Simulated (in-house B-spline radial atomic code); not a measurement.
RPA and G0W0 on SCAN: the thorium ion Th⁷⁺

Configuration [Xe] 4f14 5d10 6s2 6p3, highest spin, mean-field start SCAN. Computed with an all-electron radial atomic-structure program (B-spline basis): all electrons, scalar-relativistic (spin-free one-electron X2C), finite nucleus, each spin shell either full or empty, empty states to l = 9 with an (l + 1/2)⁻⁴ tail; G0W0 by contour deformation at full frequency.

Without the two-electron picture change, the correlation of inner shells comes somewhat too large for so heavy an element.

Spin-orbit coupling, left out, splits p levels strongly here.

Command:
```bash
python run_gw.py task.json out
```
Settings (radii: box in bohr, nucleus in fm):
```
Z                        90
electrons                83
configuration            [Xe] 4f14 5d10 6s2 6p3
hamiltonian              x2c
method                   scan,scan
lmax                     9
rms_radius               5.7848
spin_polarised           True
box_radius               8.41
intervals                65
```

Run time, properties included: 10 s on 1 thread of Intel(R) Xeon(R) Platinum 8375C CPU @ 2.90GHz, with other jobs on the host.

Energies (hartree):

```csv
term,value
mean-field total,-26446.32396
Hartree-Fock functional on these orbitals,-26438.35305
direct second order,-8.5148
second-order exchange,2.1052
SOSEX correction,2.0001
```

**Question.** What is the RPA correlation energy, and what remains with SOSEX?

**Answer.** RPA gives -7.5929 hartree (-2.49 eV per electron); RPA + SOSEX gives -5.5928, and the second-order doubles -6.4096 hartree (no singles). RPA lacks exchange-type terms and so overcorrelates at short range.

Quasi-particle levels (eV):

```tsv
level	occupied	mean field	Σx - vxc	Σc	QP weight	G0W0
6p up	yes	-94.76	-5.44	?	?	?
6s down	yes	-116.12	-3.74	-3.15	0.966	-123.01
5d down	yes	-168.29	-11.16	0.53	0.925	-178.92
6p down	no	-89.94	7.69	-2.97	0.950	-85.21
```

G0W0 = mean field + (Σx - vxc) + Σc, with Σc (partial-wave tail included) taken at the quasi-particle energy. Only the outer levels were computed. Levels of low weight are left out.

**Question.** Where does G0W0 put 6p up?

**Answer.** At -101.06 eV, with Σc = -0.87 eV and a quasi-particle weight of 0.951. The tabulated removal energy is 95 ± 2.1 eV (NIST, tabulated theory); the calculation leaves out spin-orbit coupling, Breit and QED terms, and what these don't explain is the method's own error.
